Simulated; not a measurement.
**Nudged elastic band run: C2H4AlF**

The input (input.yaml):

```yaml
crystal:
  periodic: [false, false, false]
  atoms:
    - { symbol: F, position_ang: [-0.474093, 2.538448, 0.139581] }
    - { symbol: C, position_ang: [-0.143949, 1.30486, -0.240465] }
    - { symbol: C, position_ang: [-0.208919, 0.240737, 0.567427] }
    - { symbol: Al, position_ang: [0.294924, -1.505605, -0.084597] }
    - { symbol: H, position_ang: [0.180135, 1.296668, -1.287706] }
    - { symbol: H, position_ang: [-0.558891, 0.451439, 1.585876] }
    - { symbol: H, position_ang: [0.773546, -1.607456, -1.595555] }
    - { symbol: H, position_ang: [0.229446, -2.776191, 0.85964] }
magnetization:
  spin_polarized: true
basis:
  gaussian: { orbitals: def2-SVP }
hamiltonian:
  xc: r2scanh
neb:
  order_check: false
  images: 5
  f_tol: 0.05
  max_iterations: 60
  final_atoms:
    - { symbol: F, position_ang: [-1.01102122, 1.15814751, 1.3157743] }
    - { symbol: C, position_ang: [-0.32964148, 1.35605986, 0.18500734] }
    - { symbol: C, position_ang: [0.25896175, 0.36356904, -0.48745082] }
    - { symbol: Al, position_ang: [0.24143386, -1.51203052, 0.01798883] }
    - { symbol: H, position_ang: [-0.33811902, 2.41906813, -0.08441056] }
    - { symbol: H, position_ang: [0.77148417, 0.70587829, -1.39407793] }
    - { symbol: H, position_ang: [0.96185065, -2.53802179, -0.95457651] }
    - { symbol: H, position_ang: [-0.46274969, -2.00977051, 1.34594637] }
  initial_path:
    images:
      - { positions_ang: [[-0.474093, 2.538448, 0.139581], [-0.143949, 1.30486, -0.240465], [-0.208919, 0.240737, 0.567427], [0.294924, -1.505605, -0.084597], [0.180135, 1.296668, -1.287706], [-0.558891, 0.451439, 1.585876], [0.773546, -1.607456, -1.595555], [0.229446, -2.776191, 0.85964]] }
      - { positions_ang: [[-0.38614429, 2.51488806, 0.26618591], [-0.11728585, 1.30038959, -0.17497911], [-0.12443068, 0.23310611, 0.61918161], [0.34401392, -1.52544246, -0.08028788], [0.1135749, 1.2668378, -1.23965755], [-0.75334013, 0.60164748, 1.29260038], [0.67280455, -1.65577276, -1.60943478], [0.34300657, -2.7927538, 0.87059243]] }
      - { positions_ang: [[-0.29819557, 2.49132811, 0.39279081], [-0.0906227, 1.29591919, -0.10949323], [-0.03994237, 0.22547521, 0.67093621], [0.39310385, -1.54527993, -0.07597876], [0.0470148, 1.2370076, -1.1916091], [-0.94778925, 0.75185595, 0.99932475], [0.57206311, -1.70408953, -1.62331455], [0.45656714, -2.80931661, 0.88154486]] }
      - { positions_ang: [[-0.21024686, 2.46776817, 0.51939572], [-0.06395955, 1.29144878, -0.04400734], [0.04454595, 0.21784432, 0.72269082], [0.44219377, -1.56511739, -0.07166964], [-0.01954531, 1.2071774, -1.14356065], [-1.14223838, 0.90206443, 0.70604913], [0.47132166, -1.75240629, -1.63719433], [0.57012771, -2.82587941, 0.89249729]] }
      - { positions_ang: [[-0.47717165, 2.03122795, 0.78485524], [-0.1525202, 1.31298581, 0.03233088], [0.11601788, 0.26641922, 0.31931027], [0.3752738, -1.54742177, -0.04178348], [-0.12573655, 1.61114098, -0.79051062], [-0.50433086, 0.83666905, 0.00600678], [0.63483132, -2.01427813, -1.40965506], [0.22583524, -2.55384311, 1.04364698]] }
      - { positions_ang: [[-0.74409643, 1.59468773, 1.05031477], [-0.24108084, 1.33452284, 0.10866911], [0.18748982, 0.31499413, -0.08407028], [0.30835383, -1.52972614, -0.01189733], [-0.23192778, 2.01510455, -0.43746059], [0.13357665, 0.77127367, -0.69403558], [0.79834099, -2.27614996, -1.18211578], [-0.11845722, -2.28180681, 1.19479667]] }
      - { positions_ang: [[-1.01102122, 1.15814751, 1.3157743], [-0.32964148, 1.35605986, 0.18500734], [0.25896175, 0.36356904, -0.48745082], [0.24143386, -1.51203052, 0.01798883], [-0.33811902, 2.41906813, -0.08441056], [0.77148417, 0.70587829, -1.39407793], [0.96185065, -2.53802179, -0.95457651], [-0.46274969, -2.00977051, 1.34594637]] }
```

Launched with:

```bash
$ dft run input.yaml --threads 2 --pin off --max-ram 3072MiB --backend cpu --events-out ev --progress --plain --runs-dir out
```

Output, in part (warnings, iteration lines, the closing report on the highest movable image, with atoms numbered from 0):

```
NEB end point (image 0): max|allowed force component| = 1.556e-2 eV/Å (the criterion of neb.relax_end_points is 1.000e-2)
NEB end point (image 6): max|allowed force component| = 7.377e-3 eV/Å (the criterion of neb.relax_end_points is 1.000e-2)
NEB iter   1: max|band force component| = 7.243e1 eV/Å  barrier→ = 27.7919 eV  barrier← = 27.7723 eV  Δτ_max = 0.2000 Å  (215 SCF iters)
NEB iter   2: max|band force component| = 1.398e1 eV/Å  barrier→ = 8.8180 eV  barrier← = 8.7984 eV  Δτ_max = 0.1946 Å  (172 SCF iters)
NEB iter   3: max|band force component| = 7.390e0 eV/Å  barrier→ = 6.5896 eV  barrier← = 6.5700 eV  Δτ_max = 0.2000 Å  (174 SCF iters)
NEB iter   4: max|band force component| = 4.514e0 eV/Å  barrier→ = 4.6235 eV  barrier← = 4.6039 eV  Δτ_max = 0.1969 Å  (173 SCF iters)
NEB iter   5: max|band force component| = 2.896e0 eV/Å  barrier→ = 3.6655 eV  barrier← = 3.6459 eV  Δτ_max = 0.1973 Å  (161 SCF iters)
NEB iter   6: max|band force component| = 1.935e0 eV/Å  barrier→ = 3.2275 eV  barrier← = 3.2079 eV  Δτ_max = 0.1980 Å  (161 SCF iters)
NEB iter   7: max|band force component| = 1.927e0 eV/Å  barrier→ = 2.8893 eV  barrier← = 2.8697 eV  Δτ_max = 0.1996 Å  (163 SCF iters)
NEB iter   8: max|band force component| = 2.296e0 eV/Å  barrier→ = 2.6313 eV  barrier← = 2.6117 eV  Δτ_max = 0.1034 Å  (159 SCF iters)
NEB iter   9: max|band force component| = 2.110e0 eV/Å  barrier→ = 2.3591 eV  barrier← = 2.3395 eV  Δτ_max = 0.0999 Å  (155 SCF iters)
NEB iter  10: max|band force component| = 1.466e0 eV/Å  barrier→ = 2.0905 eV  barrier← = 2.0709 eV  Δτ_max = 0.1013 Å  (152 SCF iters)
NEB iter  11: max|band force component| = 1.165e0 eV/Å  barrier→ = 1.8941 eV  barrier← = 1.8745 eV  Δτ_max = 0.1991 Å  (156 SCF iters)
NEB iter  12: max|band force component| = 1.890e0 eV/Å  barrier→ = 1.7776 eV  barrier← = 1.7580 eV  Δτ_max = 0.1001 Å  (156 SCF iters)
NEB iter  13: max|band force component| = 1.326e0 eV/Å  barrier→ = 1.8131 eV  barrier← = 1.7935 eV  Δτ_max = 0.1003 Å  (154 SCF iters)
NEB iter  14: max|band force component| = 6.056e-1 eV/Å  barrier→ = 1.7963 eV  barrier← = 1.7767 eV  Δτ_max = 0.2000 Å  (155 SCF iters)
NEB iter  15: max|band force component| = 1.006e0 eV/Å  barrier→ = 1.8856 eV  barrier← = 1.8660 eV  CI = image 4  Δτ_max = 0.2000 Å  (157 SCF iters)
NEB iter  16: max|band force component| = 1.326e0 eV/Å  barrier→ = 2.3976 eV  barrier← = 2.3780 eV  CI = image 4  Δτ_max = 0.1004 Å  (164 SCF iters)
NEB iter  17: max|band force component| = 9.054e-1 eV/Å  barrier→ = 2.5368 eV  barrier← = 2.5172 eV  CI = image 4  Δτ_max = 0.1990 Å  (156 SCF iters)
NEB iter  18: max|band force component| = 5.789e-1 eV/Å  barrier→ = 2.7373 eV  barrier← = 2.7177 eV  CI = image 4  Δτ_max = 0.1967 Å  (164 SCF iters)
NEB iter  19: max|band force component| = 8.672e-1 eV/Å  barrier→ = 2.6433 eV  barrier← = 2.6237 eV  CI = image 4  Δτ_max = 0.1005 Å  (159 SCF iters)
NEB iter  20: max|band force component| = 7.264e-1 eV/Å  barrier→ = 2.5634 eV  barrier← = 2.5437 eV  CI = image 4  Δτ_max = 0.1009 Å  (155 SCF iters)
NEB iter  21: max|band force component| = 5.696e-1 eV/Å  barrier→ = 2.4971 eV  barrier← = 2.4775 eV  CI = image 4  Δτ_max = 0.1001 Å  (158 SCF iters)
NEB iter  22: max|band force component| = 5.081e-1 eV/Å  barrier→ = 2.4382 eV  barrier← = 2.4186 eV  CI = image 4  Δτ_max = 0.2000 Å  (152 SCF iters)
NEB iter  23: max|band force component| = 3.841e-1 eV/Å  barrier→ = 2.3487 eV  barrier← = 2.3291 eV  CI = image 4  Δτ_max = 0.1992 Å  (155 SCF iters)
NEB iter  24: max|band force component| = 5.622e-1 eV/Å  barrier→ = 2.2980 eV  barrier← = 2.2784 eV  CI = image 4  Δτ_max = 0.1006 Å  (155 SCF iters)
NEB iter  25: max|band force component| = 3.822e-1 eV/Å  barrier→ = 2.2702 eV  barrier← = 2.2506 eV  CI = image 4  Δτ_max = 0.1007 Å  (148 SCF iters)
NEB iter  26: max|band force component| = 3.026e-1 eV/Å  barrier→ = 2.2459 eV  barrier← = 2.2263 eV  CI = image 4  Δτ_max = 0.1007 Å  (153 SCF iters)
NEB iter  27: max|band force component| = 2.574e-1 eV/Å  barrier→ = 2.2271 eV  barrier← = 2.2075 eV  CI = image 4  Δτ_max = 0.0977 Å  (150 SCF iters)
NEB iter  28: max|band force component| = 2.292e-1 eV/Å  barrier→ = 2.2151 eV  barrier← = 2.1955 eV  CI = image 4  Δτ_max = 0.0700 Å  (150 SCF iters)
NEB iter  29: max|band force component| = 3.157e-1 eV/Å  barrier→ = 2.2092 eV  barrier← = 2.1896 eV  CI = image 4  Δτ_max = 0.0350 Å  (148 SCF iters)
NEB iter  30: max|band force component| = 1.280e-1 eV/Å  barrier→ = 2.2040 eV  barrier← = 2.1844 eV  CI = image 4  Δτ_max = 0.0180 Å  (145 SCF iters)
NEB iter  31: max|band force component| = 9.544e-2 eV/Å  barrier→ = 2.2025 eV  barrier← = 2.1829 eV  CI = image 4  Δτ_max = 0.0120 Å  (134 SCF iters)
NEB iter  32: max|band force component| = 5.021e-2 eV/Å  barrier→ = 2.2016 eV  barrier← = 2.1820 eV  CI = image 4  Δτ_max = 0.0104 Å  (133 SCF iters)
NEB iter  33: max|band force component| = 3.437e-2 eV/Å  barrier→ = 2.2012 eV  barrier← = 2.1816 eV  CI = image 4  Δτ_max = 0.0000 Å  (283 SCF iters)
Total energy: -11440.23465078 eV, -420.4208689465 hartree
Atom 0 at    -0.857782     1.502119     1.303773 Å, force    -0.000534    -0.001130     0.008803 eV/Å
Atom 1 at    -0.056313     1.275973     0.252454 Å, force     0.017354    -0.014090    -0.025799 eV/Å
Atom 2 at    -0.280630     0.368916    -0.693732 Å, force    -0.035534     0.011114     0.020800 eV/Å
Atom 3 at     0.261905    -1.337731    -0.028915 Å, force     0.003303     0.001553    -0.001898 eV/Å
Atom 4 at     0.839028     1.903835     0.417315 Å, force    -0.002954     0.005852     0.001648 eV/Å
Atom 5 at    -0.795221     0.223866    -1.639342 Å, force     0.019977    -0.002432    -0.003751 eV/Å
Atom 6 at    -0.033835    -2.531179    -1.025460 Å, force    -0.000175    -0.000177    -0.000339 eV/Å
Atom 7 at     1.015048    -1.462899     1.358109 Å, force    -0.001436    -0.000689     0.000535 eV/Å
Dipole moment:     0.088275     0.247864    -0.075159 e Å
```

The run converged. The profile has 2 maxima (images 1, 4) with wells between them (image 3): this band takes more than one step, which may be the mechanism or a detour left from its start path. Neighbouring images differ by up to 2.1 eV, so the band resolves the path poorly. A vibrational analysis at the climbing image gives one clearly imaginary mode, 1097i cm⁻¹: a first-order saddle point.

Final band:

```json
{"image": "0", "path coordinate (Å)": "0.00", "energy (kJ/mol)": "0.0"}
{"image": "1", "path coordinate (Å)": "1.58", "energy (kJ/mol)": "16.9"}
{"image": "2", "path coordinate (Å)": "3.16", "energy (kJ/mol)": "16.1"}
{"image": "3", "path coordinate (Å)": "4.74", "energy (kJ/mol)": "13.4"}
{"image": "4", "path coordinate (Å)": "6.32", "energy (kJ/mol)": "212.4"}
{"image": "5", "path coordinate (Å)": "7.40", "energy (kJ/mol)": "41.9"}
{"image": "6", "path coordinate (Å)": "8.48", "energy (kJ/mol)": "1.9"}
```

The run took 8.7 min on 2 threads of Intel(R) Xeon(R) Platinum 8259CL CPU @ 2.50GHz (Skylake/Cascade Lake), with other jobs on the host, peak memory 0.28 GiB.
